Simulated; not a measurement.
Reaction (cleavage of the Si–B bond): `CB(C)[SiH3]` + `OCF` → `FCO[SiH3]` + `CBC`

Computed with an electronic-structure code on PBE0-D4/def2-TZVP structures; ΔE is electronic, products minus reactants. CCSD(T)/CBS adds triple-zeta CCSD(T) − MP2 to the extrapolated MP2 energy (def2 sets, frozen cores). DFT in def2-TZVPP. HSE06 is defined as in plane-wave codes. Each species was taken in one conformer, which may not be the lowest.

| species | HSE06-D4 energy (Eh) |
| --- | --- |
| `CB(C)[SiH3]` | -395.73374 |
| `OCF` | -214.83517 |
| `FCO[SiH3]` | -505.43661 |
| `CBC` | -105.16423 |

Q: Work out ΔE.

A: ΔE = (-505.43661) + (-105.16423) − (-395.73374) − (-214.83517) = -0.03193 Eh = -83.8 kJ/mol. CCSD(T)/CBS gives -99.6 kJ/mol.

Largest T1 diagnostic among the species: 0.012.

From PBE to PBE0 (25 % exact exchange), in def2-TZVPP and without D4, ΔE moves by −7.1 kJ/mol. At CCSD(T), def2-SVP lies +10.2 kJ/mol from the extrapolated value and def2-TZVPP +0.6 kJ/mol.

Wall-clock times of runs on species here: PBE0-D4/def2-TZVP vibrational analysis (4 runs), 24 s to 2 min each. They ran on 2 to 4 threads of Arm Neoverse V1 or Arm Neoverse V2 (where recorded). Some shared hosts; development build.
